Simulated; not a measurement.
Hf III, configuration [Xe] 4f14 5d2.

Calculated with a radial shooting solver on a logarithmic mesh with Libxc functionals: scalar-relativistic Kohn-Sham, BLYP, spin-unpolarised, spherical densities, point nucleus.

Energy parts (Ry):
part                       energy
total                 -30156.6423
kinetic                33048.1667
electron-nucleus      -74321.4256
Hartree                11732.8705
exchange-correlation    -616.2539

Orbitals (lengths in bohr, moments of r in powers of bohr):
orbital  occ.  eigenvalue (Ry)       <r^4>      <r^2>   <1/r>
1s          2        -4800.235   6.616e-07  0.0004948   83.84
2s          2        -821.8474   0.0001006   0.007639   19.57
2p          6        -721.7434  0.00007813   0.006283   17.85
3s          2        -188.0949    0.003730    0.04976   7.240
3p          6        -158.1968    0.003987    0.05041   6.712
3d         10        -122.8218    0.003093    0.04187   6.350
4s          2        -38.75898     0.08907     0.2475   3.068
4p          6        -28.95172      0.1188     0.2818   2.793
4d         10        -16.28449      0.1798     0.3324   2.476
5s          2         -6.02592       3.120      1.448   1.173
5p          6         -3.71210       6.478      2.038  0.9764
4f         14         -2.33531      0.9533     0.5931   1.918
6s          0         -1.29982       148.6      10.07  0.4208
5d          2         -1.22903       52.09      5.362  0.6051
6p          0         -0.89464       362.2      15.71  0.3356

The highest occupied level is 5d at -16.722 eV. The configuration is held as typed, so some empty levels lie below it. Summed over all electrons, <r^2> = 40.53 bohr^2, which gives a Langevin (diamagnetic) susceptibility term of -32.1 x 10^-6 cm^3/mol.

Run time: the run behind this needed 0.24 s of wall time on one thread (processor not recorded).
